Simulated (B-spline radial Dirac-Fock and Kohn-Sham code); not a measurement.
# Ionisation of each subshell: Np¹²⁺

System: the Np¹²⁺ ion, configuration [Xe] 4f14 5d10 6s2 6p1; nuclear rms radius 5.7436 fm (A = 237).

Input file task.json (cfg lists n, l and occupation; rrms is the nuclear radius in fm):

```json
{"items": [{
  "Z": 93,
  "q": 12,
  "cfg": [[1, 0, 2], [2, 0, 2], [2, 1, 6], [3, 0, 2], [3, 1, 6], [3, 2, 10], [4, 0, 2], [4, 1, 6], [4, 2, 10], [4, 3, 14], [5, 0, 2], [5, 1, 6], [5, 2, 10], [6, 0, 2], [6, 1, 1]],
  "A": 237,
  "rrms": 5.7436,
  "do": ["binding"]
}]}
```

Run with: `python xray_run.py task.json out`

Model: Dirac-Fock energy differences between relaxed states, corrected for Breit and QED terms. Program: a radial B-spline solver. Electron correlation is not included. Energies are counted from the vacuum level.

All terms are in eV, carry their sign (relaxation lowers the binding energy) and add up to the binding energy; ⟨r⟩ is the mean radius of the orbital in the initial state.

| subshell | −ε (Koopmans) | relaxation | Gaunt | retardation | QED | binding energy | ⟨r⟩ (bohr) |
| --- | --- | --- | --- | --- | --- | --- | --- |
| K (1s) | 119734.6 | -99.55 | -551.72 | 53.38 | -266.09 | 118870.6 | 0.013 |
| L1 (2s) | 22803.2 | -57.21 | -67.41 | 5.25 | -44.30 | 22639.5 | 0.056 |
| L2 (2p1/2) | 21976.7 | -63.14 | -113.68 | 10.80 | -3.66 | 21807.0 | 0.045 |
| L3 (2p3/2) | 17933.3 | -56.84 | -71.69 | 17.17 | -5.80 | 17816.1 | 0.055 |
| M1 (3s) | 6007.8 | -29.91 | -13.37 | 1.04 | -10.42 | 5955.2 | 0.145 |
| M2 (3p1/2) | 5632.6 | -31.54 | -22.57 | 1.75 | -1.16 | 5579.0 | 0.136 |
| M3 (3p3/2) | 4688.7 | -28.11 | -13.75 | 3.48 | -1.55 | 4648.8 | 0.154 |
| M4 (3d3/2) | 4099.2 | -31.84 | -10.06 | 0.98 | 0.74 | 4059.0 | 0.133 |
| M5 (3d5/2) | 3910.3 | -30.71 | -7.05 | 1.07 | 0.27 | 3873.8 | 0.139 |
| N1 (4s) | 1729.8 | -11.26 | -3.08 | 0.24 | -2.76 | 1713.0 | 0.314 |
| N2 (4p1/2) | 1558.9 | -11.44 | -5.30 | 0.39 | -0.23 | 1542.3 | 0.312 |
| N3 (4p3/2) | 1308.0 | -9.73 | -2.91 | 0.84 | -0.35 | 1295.9 | 0.348 |
| N4 (4d3/2) | 1035.6 | -10.02 | -1.66 | 0.14 | 0.23 | 1024.3 | 0.344 |
| N5 (4d5/2) | 989.2 | -9.51 | -0.94 | 0.17 | 0.12 | 979.1 | 0.355 |
| N6 (4f5/2) | 629.8 | -10.36 | 0.07 | -0.09 | 0.21 | 619.6 | 0.343 |
| N7 (4f7/2) | 617.7 | -10.09 | 0.40 | -0.09 | 0.17 | 608.1 | 0.349 |
| O1 (5s) | 545.7 | -2.57 | -0.70 | 0.05 | -0.68 | 541.8 | 0.653 |
| O2 (5p1/2) | 475.4 | -2.46 | -1.17 | 0.08 | -0.03 | 471.8 | 0.677 |
| O3 (5p3/2) | 414.0 | -1.93 | -0.60 | 0.19 | -0.06 | 411.6 | 0.747 |
| O4 (5d3/2) | 306.1 | -1.65 | -0.23 | 0.02 | 0.07 | 304.3 | 0.817 |
| O5 (5d5/2) | 296.5 | -1.51 | -0.09 | 0.02 | 0.05 | 295.0 | 0.841 |
| P1 (6s) | 218.4 | -0.35 | -0.20 | 0.01 | -0.19 | 217.7 | 1.284 |
| P2,3 (6p) | 185.2 | -0.22 | -0.22 | 0.05 | -0.01 | 184.8 | 1.480 |

For the deepest level, K (1s), the Breit terms make up -0.419 % of the binding energy, QED -0.224 % and orbital relaxation -0.084 %.

Going to the tabulated ground configuration of the next ion removes an electron from P2,3 (6p), computed at 184.8 eV. NIST lists 196 ± 3 eV as the ionisation energy of this species (theoretical), +11.17 eV from the computed value. Where a p, d or f shell is open in either ion the computed value averages over both j values and all terms, while the table refers to the lowest levels; that difference holds spin-orbit splitting (largest in heavy or highly charged ions), term energies where several electrons share open shells, and correlation, and it can reach 10 % or more.
